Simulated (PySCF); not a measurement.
**[Ra(OH)]+ at several levels of theory**

Computed with PySCF 2.14.0 (density fitting, no spin-orbit coupling) at the geometry relaxed with B3LYP:

```xyz
3
[Ra(OH)]+ (singlet)
Ra   -0.0410    0.0000   -0.0361
O     0.1515    0.0000    2.2116
H     0.2351    0.0000    3.1714
```

| level | basis | state | HOMO (eV) | gap (eV) | charge on Ra1 (e) | dipole about the centre of mass (D) | largest force component (eV/Å) |
| --- | --- | --- | --- | --- | --- | --- | --- |
| B3LYP | Ra CRENBL with ECP78, O def2-SVP, H def2-SVP | singlet | -11.04 | 4.85 | 1.44 | 4.11 | 0.01 |
| B3LYP | Ra CRENBL with ECP78, O def2-TZVP, H def2-TZVP | singlet | -11.29 | 5.06 | 1.61 | 4.60 | 0.36 |
| B3LYP | Ra cc-pVDZ-X2C, O x2c-SVPall, H x2c-SVPall | singlet | -11.16 | 4.69 | 1.39 | 4.20 | 0.32 |

Charges are Mulliken's, which hang on the basis. The relaxation used the grid (50, 194), these runs (75, 302) or, all-electron (x2c bases, spin-free X2C Hamiltonian), (99, 590).

Task: Order these levels, in the first row's basis, by the HOMO–LUMO gap they give here, smallest first.
A. PBE0
B. TPSS
C. BLYP
D. TPSSh

Result: C (3.19 eV), B (3.63 eV), D (4.42 eV), A (5.44 eV).

Task: And their other results?

Result: 
```tsv
level	state	HOMO (eV)	gap (eV)	charge on Ra1 (e)	dipole about the centre of mass (D)	largest force component (eV/Å)
PBE0	singlet	-11.32	5.44	1.46	4.20	0.29
BLYP	singlet	-9.74	3.19	1.38	3.74	0.51
TPSS	singlet	-9.89	3.63	1.41	3.90	0.40
TPSSh	singlet	-10.46	4.42	1.44	4.07	0.27
```

In the first row's basis the gap widens with exact exchange: 3.2 to 3.6 eV for BLYP, TPSS (none); 4.4 to 5.4 eV for TPSSh, B3LYP, PBE0 (a fixed share).

No frequency check is given that shows the relaxed geometry to be a minimum.

Run times: 7 timed runs behind this (inputs of 3 atoms) took 0.9 to 9.6 s of wall time each (median 1.4 s), on 2 threads of Arm Neoverse V1. The hosts were shared, so the times are rough.
